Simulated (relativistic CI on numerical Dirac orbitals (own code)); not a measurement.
# Level scheme of Ac XVII

These numbers are calculated, not measured: Dirac-Coulomb-Breit CI, separate exchange-only KLI orbitals for each configuration, model QED (radiative potential, 1s self-energy scaled to tabulated hydrogen-like ionisation energies), unscaled Slater integrals (own radial code, finite nucleus).

Configurations in the expansion (outside the closed core [Kr] 4d10 4f14): 5s²5p⁶5d⁵, 5s²5p⁶5d⁴5f, 5s²5p⁵5d⁶, 5s²5p⁶5d⁴6s, 5s²5p⁶5d⁴5g, 5s²5p⁶5d⁴6p, 5s5p⁶5d⁶, 5s²5p⁵5d⁵5f, 5s²5p⁶5d³5f6s, 5s²5p⁶5d³6s6p, 5s²5p⁶5d⁴6d, 5s²5p⁵5d⁵5g, 5s5p⁶5d⁵5f, 5s²5p⁶5d⁴7s, 5s²5p⁶5d³6s², 5s²5p⁶5d²5f6s², 5s²5p⁶5d²5g6s², 5s²5p⁶5d²6s²6p, 5s²5p⁶5d³6p², 5s²5p⁶5d²5f6p², 5s²5p⁶5d²6s6p², 5s²5p⁶5d²5g6p², 5s²5p⁶5d²6p³, 5p⁶5d⁷, 5p⁵5d⁸. Double excitations out of closed p, d and f shells are left out; levels of such configurations are missing from the list, as are those of other unlisted configurations, and high levels can miss mixing partners. These lack a partner that the ground configuration has and come out too high: 5s²5p⁵5d⁵5f, 5s²5p⁵5d⁵5g.

The lowest level is 5s²5p⁶5d⁵ ⁴P5/2, with 30 % of that term; Hund's rules for 5s²5p⁶5d⁵ give ⁶S with J = 5/2, of which the calculation keeps J, while another term leads.

| No. | Configuration | Term | J | E (cm⁻¹) | % | Next component (%) | Lifetime (s) |
| --- | --- | --- | --- | --- | --- | --- | --- |
| 1 | 5s²5p⁶5d⁵ | ⁴P | 5/2 | 0 | 30 | 27 ⁶S |  |
| 2 | 5s²5p⁶5d⁵ | ⁶S | 5/2 | 39233 | 36 | 23 ²F | 4.27e-04 |
| 3 | 5s²5p⁶5d⁵ | ⁴G | 7/2 | 60117 | 40 | 21 ⁴D | 7.09e-04 |
| 4 | 5s²5p⁶5d⁵ | ⁴D | 3/2 | 63142 | 44 | 31 ⁴P | 2.38e-04 |
| 5 | 5s²5p⁶5d⁵ | ⁴G | 11/2 | 63359 | 42 | 36 ²H |  |
| 6 | 5s²5p⁶5d⁵ | ⁴G | 9/2 | 69921 | 43 | 21 ²G | 5.54e-02 |
| 7 | 5s²5p⁶5d⁵ | ⁴D | 5/2 | 73911 | 37 | 18 ⁴G | 1.27e-03 |
| 8 | 5s²5p⁶5d⁵ | ⁴P | 1/2 | 78277 | 49 | 24 ⁴D | 8.65e-03 |
| 9 | 5s²5p⁶5d⁵ | ²F | 7/2 | 84190 | 36 | 27 ²G | 5.08e-03 |
| 10 | 5s²5p⁶5d⁵ | ²D | 5/2 | 100983 | 35 | 20 ⁴G | 1.40e-04 |
| 11 | 5s²5p⁶5d⁵ | ²D | 3/2 | 107204 | 52 | 26 ⁴F | 8.63e-04 |
| 12 | 5s²5p⁶5d⁵ | ⁴D | 7/2 | 110704 | 51 | 35 ⁴G | 2.96e-04 |
| 13 | 5s²5p⁶5d⁵ | ²I | 11/2 | 112294 | 54 | 43 ⁴G | 4.21e-04 |
| 14 | 5s²5p⁶5d⁵ | ⁴G | 9/2 | 116584 | 49 | 41 ²G | 4.30e-04 |
| 15 | 5s²5p⁶5d⁵ | ⁴D | 1/2 | 120813 | 72 | 14 ⁴P | 2.32e-04 |
| 16 | 5s²5p⁶5d⁵ | ²I | 13/2 | 121728 | 99 | 1 5s²5p⁵5d⁵5f ²I | 1.95e-03 |
| 17 | 5s²5p⁶5d⁵ | ⁴P | 3/2 | 126641 | 53 | 32 ⁴F | 1.18e-04 |
| 18 | 5s²5p⁶5d⁵ | ²F | 5/2 | 127558 | 42 | 26 ⁴D | 2.36e-04 |
| 19 | 5s²5p⁶5d⁵ | ²H | 9/2 | 138856 | 51 | 47 ⁴F | 1.62e-04 |
| 20 | 5s²5p⁶5d⁵ | ²G | 7/2 | 140525 | 60 | 34 ²F | 6.71e-04 |
| 21 | 5s²5p⁶5d⁵ | ⁴F | 5/2 | 144819 | 60 | 23 ²D | 1.75e-04 |
| 22 | 5s²5p⁶5d⁵ | ²D | 3/2 | 148243 | 87 | 5 ⁴F | 4.19e-04 |
| 23 | 5s²5p⁶5d⁵ | ²S | 1/2 | 155982 | 39 | 33 ⁴P | 1.90e-04 |
| 24 | 5s²5p⁶5d⁵ | ²F | 7/2 | 156379 | 41 | 40 ²G | 2.66e-04 |
| 25 | 5s²5p⁶5d⁵ | ²G | 9/2 | 168440 | 68 | 17 ²H | 4.45e-04 |
| 26 | 5s²5p⁶5d⁵ | ⁴P | 5/2 | 171687 | 36 | 26 ²F | 7.01e-05 |
| 27 | 5s²5p⁶5d⁵ | ⁴F | 7/2 | 186065 | 33 | 30 ²F | 1.04e-04 |
| 28 | 5s²5p⁶5d⁵ | ²H | 11/2 | 189804 | 60 | 25 ²I | 1.19e-04 |
| 29 | 5s²5p⁶5d⁵ | ²D | 3/2 | 192358 | 51 | 18 ⁴D | 1.08e-04 |
| 30 | 5s²5p⁶5d⁵ | ²D | 5/2 | 197018 | 66 | 21 ²F | 1.49e-04 |
| 31 | 5s²5p⁶5d⁵ | ²P | 3/2 | 197575 | 67 | 12 ²D | 1.66e-04 |
| 32 | 5s²5p⁶5d⁵ | ²G | 9/2 | 203139 | 67 | 13 ²H | 1.53e-04 |
| 33 | 5s²5p⁶5d⁵ | ²D | 5/2 | 211050 | 65 | 22 ²F | 1.33e-04 |
| 34 | 5s²5p⁶5d⁵ | ²G | 7/2 | 215094 | 62 | 29 ²F | 1.44e-04 |
| 35 | 5s²5p⁶5d⁵ | ²P | 1/2 | 232449 | 67 | 26 ²S | 1.30e-04 |
| 36 | 5s²5p⁶5d⁵ | ²D | 3/2 | 260024 | 77 | 17 ²P | 8.17e-05 |
| 37 | 5s²5p⁶5d⁵ | ²D | 5/2 | 267468 | 57 | 17 ²F | 5.08e-05 |
| 38 | 5s²5p⁶5d⁴6s | ⁴P | 1/2 | 660123 | 43 | 30 ⁶D | 2.30e-07 |
| 39 | 5s²5p⁶5d⁴6s | ⁶D | 3/2 | 700841 | 63 | 28 ⁴P | 3.06e-07 |
| 40 | 5s²5p⁶5d⁴6s | ⁴D | 1/2 | 713833 | 40 | 32 ²P | 1.21e-07 |
| 41 | 5s²5p⁶5d⁴6s | ⁶D | 5/2 | 720298 | 62 | 12 ⁴D | 3.04e-07 |
| 42 | 5s²5p⁶5d⁴6s | ⁴F | 9/2 | 726320 | 33 | 20 ⁶D | 2.08e-07 |
| 43 | 5s²5p⁶5d⁴6s | ⁶D | 7/2 | 726735 | 32 | 24 ⁴F | 2.66e-07 |
| 44 | 5s²5p⁶5d⁴6s | ⁴D | 3/2 | 734463 | 49 | 18 ⁴F | 1.28e-07 |
| 45 | 5s²5p⁶5d⁴6s | ²G | 7/2 | 735430 | 24 | 23 ⁴H | 1.54e-07 |

Energies count from the lowest computed level; lifetimes are radiative, by E1, M1, E2, M2, E3 decay to levels of this space only; some are left blank where a channel outside the calculation adds to the decay or the decay crosses a small, uncertain gap.

The mean weight of the leading LS term, summed over parents, in these 45 levels is 52 %, and that of the leading jj configuration (from the same eigenvectors) 85 %, so jj coupling describes them better and the LS labels are nominal.

At this charge energies of transitions that change n are usually good to better than 1 %, and those within a shell (Δn = 0) to a few per cent. Terms inside the open d or f shell come out 10 to 20 % too wide with unscaled integrals.

LS names give the leading component of a level, which can be under half, so a name can repeat, a term be missing and a line seem to break the LS rules.

Run time: the run behind this took 20 s of wall time on one thread of Arm Neoverse V1. The host was shared with other jobs.
